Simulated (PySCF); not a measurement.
Caution: the highest occupied level lies above zero, as self-interaction error often causes in anions, even in a basis with diffuse functions like this one.

**H3AlClSi, SMILES `[Cl][Al-][SiH3]` (charge -1, multiplicity 3)**

Calculation: PBE0-D3(BJ)/def2-TZVPD in PySCF.

- highest occupied spin orbital: 0.61 eV
- total energy: -993.6268 Ha
- cost: very roughly 90 core-seconds

```xyz
6

Si    -0.7203    -0.0467     0.0310
Al     1.5677    -0.6245     0.6373
Cl     3.1965     0.4762    -0.4002
H     -1.6592    -0.8968     0.8430
H     -1.2076     1.3624     0.2815
H     -1.1772    -0.2707    -1.3927
```
Charge -1, spin multiplicity 3.
